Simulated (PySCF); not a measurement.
# Does the structure fit the spectrum?

A compound C7H13NSi gives the data below (simulated from a calculation) and was assigned the structure `C/C=C(\C#N)C(C)(C)[SiH3]`.

¹³C{¹H} NMR (computed): δ 180.9 (CH), 154.6 (C), 132.5 (CH2), 29.4 (CH3), 24.8 (CH), 8.3 (CH2, 2C).

¹H NMR (600 MHz, computed): δ 8.91 (q, 1H), 6.28 (br s, 1H), 5.27 (s, 2H), 5.21 (br s, 1H), 2.05 (d, 3H), 1.70 (m, 1H), 0.78 (m, 2H), 0.64 (m, 2H).

Level of theory: shieldings: GIAO PBE0/pcSseg-1, GFN2-xTB geometry, in PySCF 2.14 (one computed conformer, relativity neglected, fast rotation and ring inversion assumed for equivalent nuclei, gas phase).

δ = σ(ref) − σ, references computed at the same level: ¹H (31.72 ppm), ¹³C (186.93 ppm) against TMS.

Q: Compare with the shifts computed for the proposed structure, pairing carbons in order of shift.

A: Atom-mapped SMILES (the numbers label the heavy atoms): `[CH3:1]/[CH:2]=[C:3](\[C:4]#[N:5])[C:6]([CH3:7])([CH3:8])[SiH3:9]`. Hydrogens are named by the atom that carries them.

```tsv
atom	computed for proposal	given list	difference
C2	147.4	180.9	-33.5
C3	130.1	154.6	-24.5
C4	122.6	132.5	-9.9
C6	29.6	29.4	+0.2
C7	26.6	24.8	+1.8
C8	26.6	8.3	+18.3
C1	22.0	8.3	+13.7
```

The rms difference is 18.3 ppm and the largest -33.5 ppm at C2 (alkene CH). The carbon types in order of shift don't match either: CH, C, C, C, CH3, CH3, CH3 for the proposal against CH, C, CH2, CH3, CH, CH2, CH2 in the data. The proposal doesn't fit.

Q: Which isomer fits?

A: SMILES C=C([SiH2]/N=C\C)C1CC1.

1. Carbon types of the structure: 1 × C, 2 × CH, 3 × CH2, 1 × CH3, leaving 2 H on heteroatoms.
2. δC 180.9: C=N carbon.
3. δC 154.6: fully substituted alkene carbon; the olefinic region.
4. δC 132.5: terminal =CH2 carbon; the olefinic region.
5. δH 8.91: hydrogen on a C=N carbon.

Other isomers checked: C=C/C(C)=N/[C@H]([SiH3])C=C (rms 54.3 ppm); C=C(C)/C=N\[SiH2]C(=C)C (rms 55.6 ppm).

The data come from this structure; uniqueness wasn't tested.

Shifts are as computed. Against solution values, carbons near 30 ppm lie about +3 ppm off and those near 130 ppm about +5 ppm. Of 1309 compounds with measured shifts, 239 miss one by over three times the rms of a fit or turn the order of signals round; such compounds aren't used in these exercises. Multiplicities follow the n + 1 count of equivalent neighbours, as no J values were calculated; m marks all less simple cases, F and P coupling included.

Run times: 4 timed runs behind this (PBE0/pcSseg-1 NMR shielding; inputs of 22 atoms) took 47 s to 2.4 min of wall time each, on one thread of Arm Neoverse V2 or Intel Xeon at 2.5 GHz. The hosts were shared with other jobs, which can slow a run.
